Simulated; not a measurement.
One elementary step

Start structure (GeNH$_{8}$F, closed shell), relaxed at PBE0-D4/def2-TZVP:

Ge1  (-1.140, -1.403, -1.118)
H2  (-0.757, -2.590, -0.234)
H3  (-2.450, -1.727, -1.861)
H4  (-1.405, -0.161, -0.249)
H5  (-0.050, -1.094, -2.147)
H6  (1.452, 2.365, 0.725)
N7  (0.831, 1.645, 1.073)
H8  (1.310, 0.151, 0.666)
F9  (1.543, -0.749, 0.399)
H10  (-0.085, 1.801, 0.670)
H11  (0.751, 1.761, 2.076)
(Å)

The step: GeH₄ + NH₃ + HF → GeH₃F ([F][GeH3]) + NH₃ + H₂; bonds formed: Ge1–F9, H2–H8; bonds broken: Ge1–H2, H8–F9. Program: an electronic-structure code. Basis: def2-TZVPP and def2-QZVPP. Cores are frozen in the correlated methods. Filled d shells of the heavier atoms are correlated. The def2 sets are not built for correlating such inner shells, so the correlated values are less sure here. Extrapolation: Hartree–Fock as exp(−7.88 √X), correlation as X^−2.97. Energies below are by CCSD(T) at an estimated basis limit (MP2 extrapolated from triple and quadruple zeta, plus CCSD(T) − MP2 in triple zeta).

(1) What are the electronic barrier and the energy of the step, from the start structure to the end structure? (An estimate is asked for; the value comes from the calculation.)

T1 diagnostic: at most 0.013.

## Answers

(1) By the calculation: Barrier 2.199 eV; step energy 0.108 eV (uphill); reverse barrier, their difference, 2.091 eV. Barrier and step energy count from the start structure, the reverse barrier from the end structure.

The saddle point: One imaginary mode of 1012i cm⁻¹.
| pair | start (Å) | saddle (Å) | end (Å) |
| --- | --- | --- | --- |
| Ge1–F9 | 3.15 | 2.20 | 1.75 |
| H2–H8 | 3.55 | 0.96 | 0.75 |
| Ge1–H2 | 1.53 | 1.88 | 4.27 |
| H8–F9 | 0.97 | 1.21 | 2.52 |

Zero-point energy (harmonic, PBE0-D4): ZPE is 2.162 eV at the start and 2.118 eV at the saddle, so the barrier goes from 2.199 to 2.155 eV.

Labels in which every atom is bracketed show which atoms are joined, not bond orders.

For scale, one of the runs: CCSD(T)/def2-TZVPP, 222 basis functions, launched by `dft run in.yaml --threads 4 --pin off --events-out ev --progress --plain --max-ram 9574MiB`. Hardware: 4 CPU threads of an Arm Neoverse V2, shared host. Wall time 95 s; peak host memory 3.7 GiB.
